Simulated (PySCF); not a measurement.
**How the electrostatic solvation energy scales with the dielectric constant**

System: H$_{4}$BFGeO (SMILES O[B](F)[GeH3]), singlet, at a GFN2-xTB geometry. Level: PBE0/6-31G run with PySCF. Sums are taken with unrounded values, so a last digit can differ.

IEF-PCM at a fixed geometry gives E(solvent) - E(gas) = -5.59 kcal/mol in water (ε = 78.3553). Other solvents: acetonitrile (ε = 35.688), chloroform (ε = 4.7113), n-hexane (ε = 1.8819).

**Question.** Estimate the other solvents by scaling with f(ε) = (ε - 1)/(2ε + 1) (Onsager, for a dipole).

**Answer.** f = 0.4905 for water; each estimate is -5.59 × f(ε)/0.4905.
| solvent | f(ε) | estimate (kcal/mol) | IEF-PCM run (kcal/mol) |
|---|---|---|---|
| acetonitrile | 0.4793 | -5.47 | -5.45 |
| chloroform | 0.3561 | -4.06 | -3.96 |
| n-hexane | 0.1851 | -2.11 | -1.99 |
The scaling leaves out higher multipoles, the cavity's shape and the solute's polarisation. Cavity and dispersion terms are in neither column.
